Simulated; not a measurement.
The numbers below are computed, except where a source is named.
Species: Er6+. Configuration: [Kr] 4d10 4f9 5s2 5p4 6s1 (not the ground configuration). Code: a radial shooting solver on a logarithmic mesh with Libxc functionals. Model: scalar-relativistic Kohn-Sham, PW91, spin-unpolarised, spherical densities, point nucleus.

Unscreened Slater integrals over Kohn-Sham orbitals (hartree). Empty in this configuration: 5d.

F0(6s,6s): 0.38002
F0(6s,4f): 0.49437
G3(6s,4f): 0.024435
F0(6s,5p): 0.45490
G1(6s,5p): 0.045299
F0(6s,5s): 0.46384
G0(6s,5s): 0.028279
F0(6s,5d): 0.43457
G2(6s,5d): 0.095632
F0(4f,4f): 1.3440
F2(4f,4f): 0.65275
F4(4f,4f): 0.41234
F6(4f,4f): 0.29745
F0(4f,5p): 0.83777
F2(4f,5p): 0.28619
G2(4f,5p): 0.12902
G4(4f,5p): 0.10517
F0(4f,5s): 0.91736
G3(4f,5s): 0.15271
F0(4f,5d): 0.69988
F2(4f,5d): 0.19655
F4(4f,5d): 0.098831
G1(4f,5d): 0.078371
G3(4f,5d): 0.071161
G5(4f,5d): 0.056340
F0(5p,5p): 0.69556
F2(5p,5p): 0.37915
F0(5p,5s): 0.73280
G1(5p,5s): 0.49685
F0(5p,5d): 0.61466
F2(5p,5d): 0.31840
G1(5p,5d): 0.38640
G3(5p,5d): 0.24330
F0(5s,5s): 0.77927
F0(5s,5d): 0.63733
G2(5s,5d): 0.26461
F0(5d,5d): 0.56042
F2(5d,5d): 0.30175
F4(5d,5d): 0.20480

Derived for the open shells (J is the average intra-shell exchange parameter used in DFT+U). 4f: F4/F2 = 0.632, F6/F2 = 0.456, J = (286 F2 + 195 F4 + 250 F6)/6435 = 0.05306 hartree. 5p: J = F2/5 = 0.07583 hartree.

The run behind this took 0.12 s of wall time on one thread (processor not recorded).
